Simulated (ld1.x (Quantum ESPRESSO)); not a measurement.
## PBE PAW dataset for uranium (U), scalar-relativistic all-electron reference.

ld1.x (Quantum ESPRESSO) 7.5 input, shortened:

```
&input
   title='U', zed=92., rel=1, dft='PBE', iswitch=3,
   config='[Rn] 5f3 6d1 7s1.5 7p0'
 /
 &inputp
   pseudotype=3, lpaw=.true., tm=.true., lloc=-1, rcloc=2.70,
   nlcc=.true., rcore=1.10,
   which_augfun='PSQ', rmatch_augfun_nc=.true.
 /
8
6S  1  0   2.00   0.00  2.05  2.45  0.0
7S  2  0   1.50   0.00  2.05  2.45  0.0
6P  2  1   6.00   0.00  2.35  2.75  0.0
7P  3  1   0.00   0.00  2.35  2.75  0.0
6D  3  2   1.00   0.00  2.25  2.85  0.0
6D  3  2   0.00   0.10  2.25  2.85  0.0
5F  4  3   3.00   0.00  1.15  1.25  0.0
5F  4  3   0.00   0.55  1.15  1.25  0.0
 &test
   configts(1)='5f3 6s2 6p6 6d1 7s1.5 7p0'
 /
```

All-electron outer shells of the reference configuration (PBE, scalar-relativistic, ld1.x):

| shell | level (eV) | outermost node (bohr) | outermost maximum (bohr) |
| --- | --- | --- | --- |
| 5p | -210.11 | 0.41 | 0.71 |
| 5d | -101.87 | 0.43 | 0.80 |
| 6s | -50.76 | 0.78 | 1.35 |
| 6p | -26.14 | 0.89 | 1.61 |
| 7s | -6.68 | 1.75 | 3.42 |
| 5f | -6.23 | 0.44 | 1.05 |
| 6d | -4.99 | 1.07 | 2.38 |
| 7p | -3.15 | 2.20 | 4.67 |

Does the generator finish with these settings?

No. ld1.x (Quantum ESPRESSO) 7.5 stopped with "new_paw_hamiltonian: negative rho": the spherical valence density built from the smooth waves and the augmentation charge turned negative at some radius.

Timing: the run behind this lasted 0.23 s of wall time on one thread (processor not recorded).
